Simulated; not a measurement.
`[AlH2][O][SiH2][AlH2]` + `C=CF` → `C=C(F)[SiH2][O][AlH2]` + `[AlH3]`  (formal exchange of groups at the Si–Al bond)

Gas-phase electronic energies from the program, PBE0-D4/def2-TZVP geometries. CCSD(T)/CBS adds triple-zeta CCSD(T) − MP2 to the extrapolated MP2 energy (def2 sets, frozen cores). This one scheme is used for every species. DFT in def2-TZVPP. B3LYP here is the variant with VWN-RPA as its local correlation; programs differ in this. One conformer a species, not always the lowest. Close contacts that the SMILES don't draw, and that count in the energies: Al···F 2.08 Å in `C=C(F)[SiH2][O][AlH2]`.

| level | ΔE (kcal/mol) |
| --- | --- |
| B3LYP-D4 | -6.0 |
| MP2/CBS(def2) | -8.9 |

(1) What does CCSD(T)/CBS give? (An estimate is asked.)

Largest T1 diagnostic among the species: 0.013.

Results:

(1) The calculation gave: -7.5 kcal/mol. The listed levels differ from it by 1.5, -1.4 kcal/mol.

From PBE to PBE0 (25 % exact exchange), in def2-TZVPP and without D4, ΔE moves by −0.8 kcal/mol. In def2-TZVPP, CCSD(T) changes the Hartree–Fock value by −2.7 kcal/mol (the triples alone add −0.7 kcal/mol) and MP2 changes it by −4.1 kcal/mol.

CCSD(T)/CBS has its own doubt, a few kJ/mol and more with outer-core shells, so smaller differences from it don't rank the levels.

Wall-clock times of runs on species here (4 to 12 atoms): PBE0-D4/def2-TZVPP single point (4 runs), 0.35 to 4.7 s each; CCSD(T)/def2-TZVPP single point (4 runs), 0.85 s to 6.9 min each. They ran on 2 to 4 threads of Arm Neoverse V1 or Arm Neoverse V2 (where recorded). Some hosts were shared with other jobs. The program was a development build.
